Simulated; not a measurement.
`C[SiH2][GaH][Br]` + H₂ → `C[SiH2][GaH2]` + HBr at 600 K and 1 bar (hydrogenolysis of a Ga–Br bond).

Gas-phase electronic energies from the program, PBE0-D4/def2-TZVP geometries. CBS: MP2 limit from def2 TZ/QZ plus the TZ coupled-cluster correction, frozen cores. This one scheme is used for every species. For Br, Ga outer-core shells are correlated without core-valence functions, which leaves a few kJ/mol of doubt a bond. Scalar relativity is left out up to krypton. Each species was taken in one conformer, which may not be the lowest.

```json
{"species": "`C[SiH2][GaH][Br]`", "CCSD(T)/CBS energy (Eh)": "-4828.06334", "H − E (kJ/mol)": "226.7", "S (J/(mol·K))": "489.7"}
{"species": "H₂", "CCSD(T)/CBS energy (Eh)": "-1.17544", "H − E (kJ/mol)": "43.9", "S (J/(mol·K))": "150.8"}
{"species": "`C[SiH2][GaH2]`", "CCSD(T)/CBS energy (Eh)": "-2255.26778", "H − E (kJ/mol)": "234.0", "S (J/(mol·K))": "434.2"}
{"species": "HBr", "CCSD(T)/CBS energy (Eh)": "-2573.91920", "H − E (kJ/mol)": "33.5", "S (J/(mol·K))": "219.1"}
```

H − E and S are ideal-gas, rigid-rotor, harmonic terms from PBE0-D4/def2-TZVP, for one conformer and one mirror image of each species. For small species the MP2-based limit differs from directly extrapolated CCSD(T) by up to some mEh (0.8 for H₂); such offsets cancel only in part. 1 Eh = 2625.50 kJ/mol, R = 8.31446 J/(mol·K).

Problem. By hand: ΔE, ΔH, ΔS and ΔG.

Solution. ΔE = (-2255.26778) + (-2573.91920) − (-4828.06334) − (-1.17544) = 0.05180 Eh = 136.0 kJ/mol. Δ(H − E) = 234.0 + 33.5 − 226.7 − 43.9 = -3.1, so ΔH = 132.9 kJ/mol. ΔS = 434.2 + 219.1 − 489.7 − 150.8 = 12.8 J/(mol·K). ΔG = 132.9 − 600 × (12.8)/1000 = 125.2 kJ/mol.

Problem. By hand: the equilibrium constant, and the temperature at which ΔG would vanish if ΔH and ΔS stayed fixed.

Solution. log₁₀ K = −ΔG/(RT ln 10) = -10.9. ΔG = 0 at ΔH/ΔS = 10383 K, far beyond where these terms or the molecules hold.

The number of gas molecules stays the same, so ΔS is small and ΔH decides. A doubt of 5 kJ/mol in ΔE shifts log₁₀ K by 0.4 here. Other conformers and mirror images would add mixing entropy, several J/(mol·K) or more a flexible species. Modes under 60 cm⁻¹, often nearly free rotors, make the harmonic entropy too high. These are equilibria of isolated gas molecules and say nothing of rates. Largest T1 diagnostic: 0.012 (customary marks: 0.02 for closed shells, 0.045 for open ones).

Wall-clock times of runs on species here (2 to 10 atoms): PBE0-D4/def2-TZVP relaxation (4 runs), 0.15 s to 2.5 min each; PBE0-D4/def2-TZVP vibrational analysis (4 runs), 0.15 s to 3.1 min each. They ran on 2 to 4 threads of various AMD EPYC and Arm Neoverse processors (where recorded). Some hosts were shared with other jobs. The program was a development build.
